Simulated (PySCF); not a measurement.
**Broadened absorption spectrum of C7H9OP**

Compound: C7H9OP.
Geometry (PBE0-D3(BJ)/def2-SVP, Å), atoms numbered from 1 in this order:
```xyz
18
C7H9OP angstrom
C      2.6837   -0.1568   -0.4180
O      1.3853   -0.6584   -0.2696
C      0.3625    0.1938   -0.0329
C      0.5322    1.5711    0.0836
P     -0.7263    2.7297    0.3891
C     -2.0949    1.6814    0.4852
C     -2.0464    0.2956    0.3363
C     -0.8941   -0.4469    0.0890
C     -0.9507   -1.9365   -0.0520
H      2.7574    0.5477   -1.2649
H      3.0356    0.3499    0.4977
H      3.3309   -1.0204   -0.6168
H      1.5385    1.9838   -0.0221
H     -3.0685    2.1440    0.6767
H     -2.9842   -0.2653    0.4176
H     -0.5485   -2.2574   -1.0257
H     -0.3296   -2.4297    0.7124
H     -1.9816   -2.3031    0.0428
```

Theory: TDDFT CAM-B3LYP/def2-SVPD, vertical, gas phase, core orbitals frozen in the response in PySCF 2.14.0, density-fitted response routines.

Each state is given a Gaussian of 0.5 eV full width at half maximum, with ε(max) = 2.175×10⁸ f / Δν̃ (Δν̃ the width in cm⁻¹). The width is an assumption, not a result. The curve ends short of the highest state used, and states not computed would add to its high-energy end.

E (eV), ε (L mol⁻¹ cm⁻¹) and a bar:
```
     3.85          6 
     3.92         18 
     3.99         49 
     4.06        120 
     4.14        292 
     4.21        567 #
     4.28        991 #
     4.35       1564 ##
     4.42       2241 ###
     4.50       3045 ####
     4.57       3699 #####
     4.64       4297 #####
     4.71       4890 ######
     4.78       5532 #######
     4.85       6203 ########
     4.93       6827 #########
     5.00       7023 #########
     5.07       6739 ########
     5.14       5988 ########
     5.21       4957 ######
     5.28       3956 #####
     5.36       3311 ####
     5.43       3577 #####
     5.50       4914 ######
     5.57       7435 #########
     5.64      10955 ##############
     5.72      15454 ###################
     5.79      18839 ########################
     5.86      20868 ##########################
     5.93      21249 ###########################
     6.00      20407 ##########################
     6.07      19323 ########################
     6.15      19076 ########################
     6.22      20205 #########################
     6.29      22130 ############################
     6.36      23776 ##############################
```

Question: Where are the band maxima, and which computed states make them?

Answer: 248 nm (5.00 eV), ε about 7000, made up of S2 (85%); 210 nm (5.91 eV), ε about 21000, made up of S4 (94%) (ε in L mol⁻¹ cm⁻¹; maxima over ε = 5, shares over 10%). At its high-energy end, 6.36 eV, the curve is still rising (ε about 24000, from S7). The states used: S1 4.60 eV (f 0.056); S2 5.01 eV (f 0.111); S3 5.22 eV (f 0.017); S4 5.88 eV (f 0.376); S5 6.08 eV (f 0.0000); S6 6.30 eV (f 0.0016); S7 6.42 eV (f 0.427); S8 6.78 eV (f 0.011); S9 6.82 eV (f 0.0079); S10 6.96 eV (f 0.0009).

Question: Coming from long wavelengths, where does ε first pass 100 L mol⁻¹ cm⁻¹?

Answer: At about 306 nm (4.05 eV), 0.55 eV below S1.

Question: What would ε be at 5.91 eV, the highest of these maxima, with half the width (0.25 eV)?

Answer: About 38900 L mol⁻¹ cm⁻¹ against 21300, a factor of about 1.8; a lone state at its own centre would give exactly 2.

Question: On this curve, what absorbance would a 10⁻³ mol/L sample give at 222 nm over a 1 cm path?

Answer: 222 nm is 5.585 eV, where ε is about 8100 L mol⁻¹ cm⁻¹, so A = ε c l ≈ 8.1 (Beer–Lambert, with the gas-phase spectrum and the assumed width).

All these states lie below the vertical ionisation energy of 8.20 eV (ΔSCF).

One conformer stands for the species.

Cost: the TDDFT CAM-B3LYP/def2-SVPD run behind this (18 atoms in its input) took 3.1 min on one thread of AMD EPYC 9R45, with a peak memory of 1.3 GiB. The host was shared with other jobs, which can slow a run.
